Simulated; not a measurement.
# Worked example: the barrier

An elementary step of C2H10OSi, singlet (CH₆Si ([CH3][SiH3]) + CH₄O ([CH3][OH]) → CH₆OSi ([CH3][O][SiH3]) + CH₄; bonds formed: Si1–O7, C2–H6; bonds broken: Si1–C2, H6–O7). “Start” is the structure reached by relaxing down from the saddle towards the reactants; PBE0-D4/def2-TZVP structures. The saddle:

Si1  (-0.895, 0.549, 0.625)
C2  (-0.248, -1.554, 0.875)
H3  (-1.049, 1.939, 0.042)
H4  (-2.170, -0.057, 0.136)
H5  (-0.864, 0.813, 2.084)
H6  (0.623, -0.552, 0.134)
O7  (0.789, 0.502, -0.140)
C8  (1.105, 0.952, -1.452)
H9  (-0.673, -2.194, 0.097)
H10  (-0.889, -1.635, 1.755)
H11  (0.715, -1.986, 1.186)
H12  (0.702, 0.269, -2.204)
H13  (0.666, 1.941, -1.588)
H14  (2.188, 1.014, -1.550)
(Å)

Program: an electronic-structure code. Basis: def2-TZVPP and def2-QZVPP. Cores are frozen in the correlated methods.

Energies in eV:

| quantity | saddle | start |
| --- | --- | --- |
| Hartree–Fock, triple zeta (X = 3) | -12117.65635 | -12120.40229 |
| Hartree–Fock, quadruple zeta (X = 4) | -12118.12068 | -12120.86160 |
| MP2 correlation, X = 3 | -21.20389 | -20.39810 |
| MP2 correlation, X = 4 | -22.63646 | -21.82339 |
| CCSD(T) correlation, X = 3 | -23.39265 | -22.68577 |

Question: Work out the barrier at the basis limit: extrapolate Hartree–Fock as E(X) = E∞ + A exp(−7.88 √X) and the MP2 correlation as E(X) = E∞ + B X^−2.97 (the exponents that Neese and Valeev fitted for def2-TZVPP and QZVPP), then add CCSD(T) − MP2 in triple zeta.

Answer: Each step is linear, so take the differences first (saddle − start): Hartree–Fock 2.74594 (X = 3) and 2.74092 (X = 4); MP2 correlation -0.80579 and -0.81307; CCSD(T) correlation -0.70688.
Two points give E∞ = E(4) + w [E(4) − E(3)], with w = 1/(exp(7.88 (2 − √3)) − 1) = 0.1377 for Hartree–Fock and w = 1/((4/3)^2.97 − 1) = 0.7407 for the correlation.
Hartree–Fock: 2.74092 + 0.1377 × (-0.00502) = 2.7402 eV.
MP2 correlation: -0.81307 + 0.7407 × (-0.00728) = -0.8185 eV.
CCSD(T) − MP2: -0.70688 − (-0.80579) = 0.0989 eV.
Sum: 2.7402 + (-0.8185) + 0.0989 = 2.0206 eV, or 46.60 kcal/mol. Plain CCSD(T) in triple zeta gives 2.0391 eV, so the larger basis shifts the result by -0.0185 eV.

No T1 diagnostic of these runs exceeds 0.012.

Labels in which every atom is bracketed show which atoms are joined, not bond orders.

For scale, one of the runs: CCSD(T)/def2-TZVPP, 275 basis functions, launched by `dft run in.yaml --threads 8 --pin off --events-out ev --progress --plain --max-ram 19148MiB`. The run took 100 s on 8 CPU threads of an Arm Neoverse V2 (shared host), with 7.6 GiB of host memory at its peak.
